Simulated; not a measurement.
Reactions of ClGeH₃OSi (`[SiH3][O][Ge][Cl]`).

Program: an electronic-structure code. Geometries: PBE0-D4/def2-TZVP. ΔE: electronic, gas phase. CCSD(T)/CBS is the MP2 limit (def2-TZVPP, def2-QZVPP) plus CCSD(T) − MP2 in def2-TZVPP, frozen cores. This one scheme is used for every species. For As, Br, Ga, Ge outer-core shells are correlated without core-valence functions, which leaves a few kJ/mol of doubt a bond. Scalar relativity is left out up to krypton. One conformer a species, not always the lowest.

Task: Order these by ΔE at CCSD(T)/CBS, lowest first. (Best estimate.)
A. `[SiH3][O][Ge][Cl]` + HCl → `[Cl][Ge][Cl]` + silanol
B. `[SiH3][O][Ge][Cl]` + `[OH][Ga]([OH])[OH]` → `[OH][Ga]([OH])[O][SiH3]` + `[OH][Ge][Cl]`
C. `[SiH3][O][Ge][Cl]` + `C[AsH]C` → `C[As](C)[SiH3]` + `[OH][Ge][Cl]`
D. `[SiH3][O][Ge][Cl]` + `C=C(N)Br` → `C=C(Br)N[SiH3]` + `[OH][Ge][Cl]`
E. `[SiH3][O][Ge][Cl]` + H₂ → `[Cl][GeH]` + silanol
F. `[SiH3][O][Ge][Cl]` + `OC(F)F` → `FC(F)O[SiH3]` + `[OH][Ge][Cl]`
G. `[SiH3][O][Ge][Cl]` + NH₃ → `[NH2][Ge][Cl]` + silanol

Result: A (-11.7 kJ/mol), B (-2.4 kJ/mol), F (+16.6 kJ/mol), G (+33.0 kJ/mol), D (+45.3 kJ/mol), C (+68.5 kJ/mol), E (+109.6 kJ/mol).

Largest T1 diagnostic: 0.014, for `[OH][Ga]([OH])[OH]`.

Wall times of runs on species here (2 to 13 atoms): PBE0-D4/def2-TZVPP single point (17 runs), 0.05 to 5.5 s each; PBE0-D4/def2-TZVP vibrational analysis (15 runs), 0.15 s to 3.5 min each. They ran on 2 to 4 threads of various AMD EPYC, Arm Neoverse and Intel Xeon processors (where recorded). Some hosts were shared, and the program was a development build.
